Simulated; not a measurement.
Values are calculated unless marked as measured or tabulated.
The neptunium ion Np2+, configuration [Rn] 5f5. Level of theory: Dirac Kohn-Sham, PBE, spin-unpolarised, spherical densities, point nucleus; open shells fill j = l - 1/2 first (a radial shooting solver on a logarithmic mesh with Libxc functionals).

Unscreened Slater integrals over Kohn-Sham orbitals (hartree). Large and small components are both included. Empty in this configuration: 5f7/2.

integral,value
"F0(5f5/2,5f5/2)",0.63601
"F2(5f5/2,5f5/2)",0.30662
"F4(5f5/2,5f5/2)",0.19684
"F0(5f5/2,6p3/2)",0.52976
"F2(5f5/2,6p3/2)",0.23857
"G2(5f5/2,6p3/2)",0.16925
"G4(5f5/2,6p3/2)",0.12228
"F0(5f5/2,6p1/2)",0.58083
"G2(5f5/2,6p1/2)",0.21672
"F0(5f5/2,6s1/2)",0.62127
"G3(5f5/2,6s1/2)",0.20503
"F0(5f5/2,5f7/2)",0.62533
"F2(5f5/2,5f7/2)",0.30065
"F4(5f5/2,5f7/2)",0.19276
"G2(5f5/2,5f7/2)",0.30032
"G4(5f5/2,5f7/2)",0.19259
"G6(5f5/2,5f7/2)",0.14012
"F0(6p3/2,6p3/2)",0.48054
"F2(6p3/2,6p3/2)",0.26268
"F0(6p3/2,6p1/2)",0.51131
"G2(6p3/2,6p1/2)",0.26293
"F0(6p3/2,6s1/2)",0.53305
"G1(6p3/2,6s1/2)",0.31249
"F0(6p3/2,5f7/2)",0.52395
"F2(6p3/2,5f7/2)",0.23897
"G2(6p3/2,5f7/2)",0.17388
"G4(6p3/2,5f7/2)",0.12491
"F0(6p1/2,6p1/2)",0.55180
"F0(6p1/2,6s1/2)",0.58150
"G1(6p1/2,6s1/2)",0.39838
"F0(6p1/2,5f7/2)",0.57321
"G4(6p1/2,5f7/2)",0.15508
"F0(6s1/2,6s1/2)",0.61806
"F0(6s1/2,5f7/2)",0.61205
"G3(6s1/2,5f7/2)",0.20484
"F0(5f7/2,5f7/2)",0.61509
"F2(5f7/2,5f7/2)",0.29519
"F4(5f7/2,5f7/2)",0.18906
"F6(5f7/2,5f7/2)",0.13748

Timing: the run behind this took 0.23 s (wall time) on one thread (processor not recorded).
